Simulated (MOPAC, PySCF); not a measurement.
[Zr(F)3(CH3)], neutral singlet in the gas phase. 

Z-matrix (Å, degrees):
```
Zr
F 1 1.9114
F 1 1.9120 2 112.46
F 1 1.9123 2 112.43 3 -128.85
C 1 2.2240 2 106.12 4 -115.74
H 5 1.1091 1 111.23 2 60.12
H 5 1.1091 6 107.72 1 121.98
H 5 1.1091 6 107.70 7 115.93
```
Charge 0, multiplicity 1.

All levels are single points at this geometry (TPSS-D3(BJ)/def2-SVP); Pople sets use spherical d functions. Orbital energies aren't observables, and empty levels follow the basis.

TPSSh-D3(BJ)/def2-TZVP in PySCF gives HOMO (eV) = -7.65.

### Question
Estimate the HOMO (eV) from each of these levels: B3LYP-D3(BJ)/def2-TZVP in PySCF; PBE-D3(BJ)/def2-TZVP in PySCF; B3LYP/6-311+G** (LANL2DZ on Zr) in PySCF; B3LYP/6-31G* (LANL2DZ on Zr) in PySCF; B3LYP/LANL2DZ in PySCF; BP86/6-31G* (LANL2DZ on Zr) in PySCF; M06-2X/6-31G* (LANL2DZ on Zr) in PySCF; PM6 in MOPAC.

### Answer

```csv
level,HOMO (eV)
B3LYP-D3(BJ)/def2-TZVP in PySCF,-8.20
PBE-D3(BJ)/def2-TZVP in PySCF,-7.06
B3LYP/6-311+G** (LANL2DZ on Zr) in PySCF,-8.48
B3LYP/6-31G* (LANL2DZ on Zr) in PySCF,-8.04
B3LYP/LANL2DZ in PySCF,-8.44
BP86/6-31G* (LANL2DZ on Zr) in PySCF,-6.96
M06-2X/6-31G* (LANL2DZ on Zr) in PySCF,-9.63
PM6 in MOPAC,-9.46
```
